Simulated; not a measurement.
Isoelectronic series with 78 electrons, each ion in its NIST ground configuration. Calculated with a radial shooting solver on a logarithmic mesh with Libxc functionals: Dirac Kohn-Sham, BLYP, spin-unpolarised, spherical densities, finite nucleus; Fermi nuclear charge, rms radius of each element as measured or else 0.836 A^(1/3) + 0.57 fm. Total energies (hartree) and orbital eigenvalues (hartree) (* marks an orbital that is empty in some or all of the ions):

Ac11+: configuration [Xe] 4f14 5d10; E (hartree) -25744.9209; 6p1/2* -5.60421; 6s1/2* -6.30751; 5d5/2 -8.14789; 5d3/2 -8.39208; 5p3/2 -11.40773
Pa13+: configuration [Xe] 4f14 5d10; E (hartree) -27244.4933; 6p1/2* -7.15841; 6s1/2* -7.95763; 5d5/2 -10.27848; 5d3/2 -10.57728; 5p3/2 -13.84918
Np15+: configuration [Xe] 4f14 5d10; E (hartree) -28800.6642; 6p1/2* -8.86451; 6s1/2* -9.76030; 5d5/2 -12.59026; 5d3/2 -12.95050; 5p3/2 -16.47904
Am17+: configuration [Xe] 4f14 5d10; E (hartree) -30414.6105; 6p1/2* -10.72214; 6s1/2* -11.71516; 5d5/2 -15.07961; 5d3/2 -15.50865; 5p3/2 -19.29437
Bk19+: configuration [Xe] 4f14 5d10; E (hartree) -32090.5556; 6p1/2* -12.73200; 6s1/2* -13.82384; 5d5/2 -17.74373; 5d3/2 -18.24947; 5p3/2 -22.29304
Es21+: configuration [Xe] 4f14 5d10; E (hartree) -33828.4968; 6p1/2* -14.89545; 6s1/2* -16.08702; 5d5/2 -20.58065; 5d3/2 -21.17156; 5p3/2 -25.47385
Md23+: configuration [Xe] 4f14 5d10; E (hartree) -35631.5751; 6p1/2* -17.21460; 6s1/2* -18.50705; 5d5/2 -23.58874; 5d3/2 -24.27386; 5p3/2 -28.83586
Lr25+: configuration [Xe] 4f14 5d10; E (hartree) -37502.3983; 6p1/2* -19.69222; 6s1/2* -21.08656; 5d5/2 -26.76675; 5d3/2 -27.55573; 5p3/2 -32.37858

Run times: 8 timed runs behind this took 0.21 to 5.4 s of wall time each (median 0.21 s), on one thread of Arm Neoverse N1. The hosts were shared, so the times are rough.
